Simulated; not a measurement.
Isolated molecules relaxed with PBE0-D4/def2-TZVP; ΔE leaves out vibrations. CCSD(T)/CBS is the MP2 limit (def2-TZVPP, def2-QZVPP) plus CCSD(T) − MP2 in def2-TZVPP, frozen cores. DFT in def2-TZVPP. B3LYP here is the variant with VWN-RPA as its local correlation; programs differ in this. HSE06 is defined as in plane-wave codes. def2 core potentials past Kr. For Sn outer-core shells are correlated without core-valence functions, which leaves a few kJ/mol of doubt a bond. Each species was taken in one conformer, which may not be the lowest.

Reaction (ligand exchange at the Si–C bond): `[SiH3]CBS` + `[OH][SnH2][Cl]` → `[SiH3][O][SnH2][Cl]` + `CBS`

(1) Is it downhill or uphill in electronic energy at CCSD(T)/CBS, and by how much? (Best estimate.)

(2) What do these levels give: PBE-D4, BLYP-D4, B3LYP-D4, HSE06-D4, PBE, CAM-B3LYP, LC-ωPBE, RPA@PBE/def2-TZVPP, MP2/def2-SVP, HF/def2-TZVPP, MP2/def2-TZVPP, MP2/def2-QZVPP? (Estimate.)

Largest T1 diagnostic among the species: 0.013.

Answers

(1) Computed: Downhill: ΔE = -22.7 kcal/mol.

(2) The calculation gave: PBE-D4 -18.4, BLYP-D4 -21.6, B3LYP-D4 -22.9, HSE06-D4 -20.0, PBE -18.6, CAM-B3LYP -24.0, LC-ωPBE -21.4, RPA@PBE/def2-TZVPP -22.5, MP2/def2-SVP -23.0, HF/def2-TZVPP -28.5, MP2/def2-TZVPP -22.6, MP2/def2-QZVPP -22.8 kcal/mol.

Leaving LDA and LC-ωPBE aside and taking each functional with its dispersion term where it has one, the values, not all of them listed here, spread over 7.4 kcal/mol, from BHLYP-D4 to revPBE-D4. In def2-TZVPP, CCSD(T) changes the Hartree–Fock value by +6.0 kcal/mol (the triples alone add +0.9 kcal/mol) and MP2 changes it by +5.9 kcal/mol. From PBE to PBE0 (25 % exact exchange), in def2-TZVPP and without D4, ΔE moves by −1.6 kcal/mol.

Wall times of runs on species here (6 to 11 atoms): revPBE-D4/def2-TZVPP single point (4 runs), 1.1 to 3.4 s each; BHLYP-D4/def2-TZVPP single point (4 runs), 1.9 to 5.5 s each; LC-wPBE/def2-TZVPP single point (2 runs), 1.6 to 4.3 s each; PBE0-D4/def2-TZVP vibrational analysis (4 runs), 62 s to 3.5 min each. They ran on 2 to 4 threads of Arm Neoverse V1 or Intel Xeon Platinum 8581C (where recorded). Some hosts were shared with other jobs. The program was a development build.
